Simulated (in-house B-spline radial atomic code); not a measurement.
Whole-atom quantities along the 98-electron series, configuration 1s2 2s2 2p6 3s2 3p6 3d10 4s2 4p6 4d10 4f14 5s2 5p6 5d10 5f5/2(6) 5f7/2(6) 6s2 6p6. Breit and QED terms are first order and not part of the total energy; the density at the nucleus is averaged over the nuclear charge. Computed with a radial B-spline atomic code at the basis-set limit: Dirac-Hartree-Fock, jj configuration that fills j = l - 1/2 first, finite nuclei.

For ions that NIST doesn't list, the configuration is carried over from the isoelectronic series.

```json
{"ion": "Mt11+", "Z": "109", "E/Z² (Eh)": "-3.6944", "Σ<r²> (bohr²)": "27.955", "n(0)/Z³ (bohr⁻³)": "17.261", "Lamb diamagnetic shielding (ppm)": "19418.9", "repulsion over attraction": "0.12178", "Breit energy (eV)": "1884.68", "vacuum polarisation (eV)": "-646.77"}
{"ion": "Ds12+", "Z": "110", "E/Z² (Eh)": "-3.7187", "Σ<r²> (bohr²)": "26.567", "n(0)/Z³ (bohr⁻³)": "18.261", "Lamb diamagnetic shielding (ppm)": "19804.2", "repulsion over attraction": "0.12036", "Breit energy (eV)": "1954", "vacuum polarisation (eV)": "-690.8"}
{"ion": "Rg13+", "Z": "111", "E/Z² (Eh)": "-3.7434", "Σ<r²> (bohr²)": "25.295", "n(0)/Z³ (bohr⁻³)": "19.424", "Lamb diamagnetic shielding (ppm)": "20201.6", "repulsion over attraction": "0.11892", "Breit energy (eV)": "2025.83", "vacuum polarisation (eV)": "-738.66"}
{"ion": "Cn14+", "Z": "112", "E/Z² (Eh)": "-3.7684", "Σ<r²> (bohr²)": "24.125", "n(0)/Z³ (bohr⁻³)": "20.615", "Lamb diamagnetic shielding (ppm)": "20609.3", "repulsion over attraction": "0.11746", "Breit energy (eV)": "2100.1", "vacuum polarisation (eV)": "-789.77"}
{"ion": "Fl16+", "Z": "114", "E/Z² (Eh)": "?", "Σ<r²> (bohr²)": "?", "n(0)/Z³ (bohr⁻³)": "?", "Lamb diamagnetic shielding (ppm)": "?", "repulsion over attraction": "?", "Breit energy (eV)": "?", "vacuum polarisation (eV)": "?"}
{"ion": "Mc17+", "Z": "115", "E/Z² (Eh)": "?", "Σ<r²> (bohr²)": "?", "n(0)/Z³ (bohr⁻³)": "?", "Lamb diamagnetic shielding (ppm)": "?", "repulsion over attraction": "?", "Breit energy (eV)": "?", "vacuum polarisation (eV)": "?"}
{"ion": "Lv18+", "Z": "116", "E/Z² (Eh)": "-3.8721", "Σ<r²> (bohr²)": "20.242", "n(0)/Z³ (bohr⁻³)": "26.442", "Lamb diamagnetic shielding (ppm)": "22369.9", "repulsion over attraction": "0.11147", "Breit energy (eV)": "2424.86", "vacuum polarisation (eV)": "-1037.18"}
{"ion": "Ts19+", "Z": "117", "E/Z² (Eh)": "-3.8991", "Σ<r²> (bohr²)": "19.43", "n(0)/Z³ (bohr⁻³)": "28.22", "Lamb diamagnetic shielding (ppm)": "22847", "repulsion over attraction": "0.10993", "Breit energy (eV)": "2513.7", "vacuum polarisation (eV)": "-1111.81"}
{"ion": "Og20+", "Z": "118", "E/Z² (Eh)": "-3.9266", "Σ<r²> (bohr²)": "18.669", "n(0)/Z³ (bohr⁻³)": "30.139", "Lamb diamagnetic shielding (ppm)": "23340.7", "repulsion over attraction": "0.10837", "Breit energy (eV)": "2605.91", "vacuum polarisation (eV)": "-1192.43"}
```

Task: Fill in the row of Fl16+.

Result: E/Z² (Eh): -3.8195; Σ<r²> (bohr²): 22.043; n(0)/Z³ (bohr⁻³): 23.291; Lamb diamagnetic shielding (ppm): 21461.9; repulsion over attraction: 0.1145; Breit energy (eV): 2256.66; vacuum polarisation (eV): -904.09.

Task: Fill in the row of Mc17+.

Result: E/Z² (Eh): -3.8456; Σ<r²> (bohr²): 21.111; n(0)/Z³ (bohr⁻³): 24.846; Lamb diamagnetic shielding (ppm): 21909.3; repulsion over attraction: 0.11299; Breit energy (eV): 2339.3; vacuum polarisation (eV): -968.4.

Task: With what power of Z does the column «vacuum polarisation (eV)» change over this range?

Result: A fit of the logarithm of its size against log Z from Z = 109 to 118 has slope 7.71.

Time and hardware: 9 timed runs behind this took 1 to 1.8 s of wall time each (median 1.2 s), on one thread (processor not recorded).
